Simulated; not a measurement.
All-electron atom: Md XIV in [Xe] 4f14 5d9 5f7 6s2 6p2 (not the ground configuration). All-electron calculation, scalar-relativistic Kohn-Sham, BLYP, spin-polarised, spherical densities, finite nucleus; open shells are filled with parallel spins first (spin-orbit coupling, left out, can overturn this in heavy ions); Fermi nuclear charge, rms radius 5.89 fm (estimated from 0.836 A^(1/3) + 0.57 fm). Program: a radial shooting solver on a logarithmic mesh with Libxc functionals.

X-ray form factor f0, the Fourier transform of the density (f0(0) = 88):

| sin(theta)/lambda (1/angstrom) | f0 (electrons) |
|---|---|
| 0.05 | 87.565 |
| 0.1 | 86.292 |
| 0.15 | 84.268 |
| 0.2 | 81.629 |
| 0.25 | 78.534 |
| 0.3 | 75.148 |
| 0.4 | 68.105 |
| 0.5 | 61.419 |
| 0.6 | 55.536 |
| 0.8 | 46.319 |
| 1 | 39.625 |
| 1.25 | 33.308 |
| 1.5 | 28.263 |
| 2 | 20.603 |

Timing: the run behind this took 0.24 s of wall time on one thread (processor not recorded).
